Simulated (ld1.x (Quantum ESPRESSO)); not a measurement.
## potassium (K): PAW pseudisation with LDA (PZ), scalar-relativistic reference atom.

```
Element                 : potassium
Generator               : ld1.x (Quantum ESPRESSO) 7.5
Type                    : PAW
Functional              : LDA (PZ)
Relativity              : scalar-relativistic
Frozen core             : [Ar]
Valence charge          : 1
Reference configuration : 4s0.75 4p0.25
Partial waves           : 4s (bound): rcut 3.70, rcutus 4.15 bohr; 4s channel at 0.3 Ry: rcut 3.70, rcutus 4.15 bohr; 4p (bound): rcut 3.20, rcutus 3.60 bohr; 4p channel at 3.45 Ry: rcut 3.20, rcutus 3.60 bohr; 3d channel at 0.05 Ry: rcut 2.45, rcutus 3.30 bohr
Local potential         : all-electron potential smoothed inside 2.60 bohr (lloc = -1)
Core correction         : a·sin(br)/r model core, default radius (ld1.x builds one for every PAW set, though the input has nlcc=.false.)
Augmentation charge     : BESSEL, radius 2.30 bohr
```

All-electron outer shells of the reference configuration (LDA (PZ), scalar-relativistic, ld1.x):

| shell | level (eV) | outermost node (bohr) | outermost maximum (bohr) |
| --- | --- | --- | --- |
| 3p | -19.22 | 0.45 | 1.15 |
| 4s | -2.62 | 1.58 | 3.98 |
| 4p | -1.01 | 1.87 | 5.71 |

**Question.** Does the generator finish with these settings?

**Answer.** No. ld1.x (Quantum ESPRESSO) 7.5 stopped with "new_paw_hamiltonian: negative rho": the pseudo-density turned negative during the self-consistent test, most likely because a state had been found with a wrong node count and its wave set to zero before. Before that it printed "Warning: n=1, l=0 expected 0 nodes, found 1".

Timing: the run behind this lasted 0.42 s of wall time on one thread (processor not recorded).
